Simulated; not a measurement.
Two isomers of C3H9BO: A = `BCCOC`, B = `BC(O)CC`.

Isolated molecules relaxed with PBE0-D4/def2-TZVP; ΔE leaves out vibrations. CCSD(T)/CBS is the MP2 limit (def2-TZVPP, def2-QZVPP) plus CCSD(T) − MP2 in def2-TZVPP, frozen cores. Functionals use def2-TZVPP. B3LYP here is the variant with VWN-RPA as its local correlation; programs differ in this. One conformer a species, not always the lowest. Close contacts that the SMILES don't draw, and that count in the energies: O···B 1.67 Å in `BC(O)CC`.

Problem. Which isomer does CCSD(T)/CBS put lower? Give the gap. (An estimate is asked.)

Solution. Computed: B, by 46.5 kJ/mol.

Problem. Give E(B) − E(A) in kJ/mol with HF/def2-TZVPP, MP2/def2-TZVPP, B2PLYP, B3LYP-D4, ωB97M-V, r2SCAN-D4, CCSD(T)/def2-TZVPP. (An estimate is asked.)

Solution. The program gave: HF/def2-TZVPP -2.9, MP2/def2-TZVPP -53.6, B2PLYP -39.3, B3LYP-D4 -35.9, ωB97M-V -46.5, r2SCAN-D4 -47.9, CCSD(T)/def2-TZVPP -46.8. None reverses the order clearly.

Largest T1 diagnostic: 0.011.

The D4 term adds −3.3 kJ/mol with B3LYP and −1.7 kJ/mol with PBE0; it sums over pairs of atoms, weighted by their polarisabilities, and B3LYP, whose exchange is more repulsive, gets the larger term. From PBE to PBE0 (25 % exact exchange), in def2-TZVPP and without D4, E(B) − E(A) moves by +4.7 kJ/mol.

Wall times of runs on species here (14 atoms): PBE0-D4/def2-TZVPP single point (2 runs), 2.3 to 3.3 s each; B97M-V/def2-TZVPP single point, 6.5 s; PBE0-D4/def2-TZVP relaxation (2 runs), 18 to 34 s each; CCSD(T)/def2-TZVPP single point (2 runs), 2 to 4.6 min each. They ran on 4 threads of Arm Neoverse V1 or Intel Xeon at 2.6 GHz. The hosts were shared with other jobs. The program was a development build.
